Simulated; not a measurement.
The cluster Hf₃O₄⁺ (the lowest doublet isomer of a short search). Charge 1, multiplicity 2. Geometry r2SCAN-D4/def2-SVP, basis def2-TZVP.

```xyz
7

Hf    1.062   -1.156    1.120
Hf   -1.534   -0.227   -0.110
Hf    0.684    1.153   -0.787
O     2.116    0.238    0.212
O    -0.856   -1.611    1.119
O    -0.542   -0.015   -1.805
O    -0.930    1.619    0.251
```

| run | HOMO (eV) | LUMO (eV) |
| --- | --- | --- |
| A | -8.34 | -7.28 |
| B | -10.73 | -4.37 |
| C | -9.26 | -6.34 |
| D | -9.10 | -6.53 |
| E | -8.52 | -6.87 |

In the def2 sets Hf takes a core potential; there is no spin–orbit coupling. The structure comes from a short search, and lower isomers may exist.

HOMO and LUMO are taken over both spins.

**Question.** The runs used HF, PBE, PBE0, r2SCAN, r2SCAN0. Estimate which is which.

**Answer.** A PBE (0 % exact exchange); B HF (100 % exact exchange); C r2SCAN0 (25 % exact exchange); D PBE0 (25 % exact exchange); E r2SCAN (0 % exact exchange). Exact exchange lowers occupied and raises empty levels; among semilocal functionals meta-GGAs tend to open the gap a little, and such runs are hard to tell apart. The gap grows from 1.06 eV (PBE) to 6.35 eV (HF). At HF/def2-TZVP the charge 1 doublet is spin-contaminated (final ⟨S²⟩ up to 0.96, 0.75 for a pure state).

Timing: 5 timed runs behind this (inputs of 7 atoms) took 9 to 68 s of wall time each (median 17 s), on 4 threads of Arm Neoverse V1. For example: r2SCAN-D4/def2-TZVP single point, 55 s. Launch command: `dft run in.yaml --threads 4 --pin off --events-out ev --progress --plain --max-ram 8704MiB`. The hosts were shared with other jobs. The program was a development build.
